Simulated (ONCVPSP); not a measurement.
**Plane-wave convergence, ONCV potential for Ac**

* Element: actinium
* Generator: ONCVPSP 4.0.1
* Type: optimised norm-conserving Vanderbilt (ONCV)
* Functional: revPBE
* Relativity: fully relativistic
* Frozen core: [Rn]
* Valence charge: 3
* Reference configuration: 6d1 7s1 (charge +1)
* Partial waves: 7s: rc 3.85 bohr, ncon 3, nbas 7, qcut 1.6 1/bohr, 2 projectors, debl 2.3 Ha; p scattering state at 0.36 Ha: rc 4.00 bohr, ncon 4, nbas 9, qcut 1.7 1/bohr, 2 projectors, debl 1.4 Ha; 6d: rc 4.00 bohr, ncon 3, nbas 8, qcut 3.7 1/bohr, 1 projector; f scattering state at 0.46 Ha: rc 4.15 bohr, ncon 4, nbas 9, qcut 2.3 1/bohr, 1 projector
* Local potential: polynomial inside 2.85 bohr (lpopt 5, dvloc0 2 Ha)
* Core correction: Teter function, fcfact 2.75, rcfact 1.45

Open shells are filled in proportion to 2j + 1.

In the p channel the program set the typed energies aside and used 0.050, 1.450 Ha (j = l + 1/2; the other j can differ). In the f channel the program set the typed energies aside and used -0.193 Ha (j = l + 1/2; the other j can differ).

Question: For each optimised wave give the share of its norm inside rc, the residual kinetic energy above qcut (Ha) and the cutoffs (Ha) for errors of 10, 1, 0.1 and 0.01 mHa per electron.

Answer:

```
               wave  norm inside rc  residual KE  10 mHa  1 mHa  0.1 mHa  0.01 mHa
                 7s           0.484      1.6e-03     0.8    1.9      8.2      14.4
      s projector 2           0.220      3.7e-01    10.3   15.6     30.7      68.0
p projector 1 j=3/2           0.179      7.7e-04     0.6    1.5      3.0       8.6
p projector 2 j=3/2           0.168      1.4e-01     3.7    7.7     15.8      19.3
p projector 1 j=1/2           0.328      8.0e-04     0.4    1.4      3.7      12.9
p projector 2 j=1/2           0.189      1.4e-01     3.8   12.0     20.2      22.9
           6d j=5/2           0.761      2.5e-08     2.7    3.8      4.7       5.3
           6d j=3/2           0.795      5.3e-08     2.9    3.9      4.8       5.5
f projector 1 j=7/2           0.951      1.5e-01    16.6   20.5     27.3      41.8
f projector 1 j=5/2           0.960      1.6e-01    16.9   20.6     27.5      42.4
```

The occupied waves need 3.9 Ha and 8.2 Ha for 1 and 0.1 mHa. The cutoffs count occupied waves only; projector 1 of the f channel, the hardest unoccupied one, needs 21 Ha at the loose tolerance. Note: no bound ghost flagged; GHOST(+) flagged for p3/2 at 46.2 eV, s at 47.8 eV, p1/2 at 49.0 eV.

Run time: the ONCVPSP run behind this took 12 s of wall time on one thread (processor not recorded). The command was `oncvpspr.x < Ac.dat > Ac.out`.
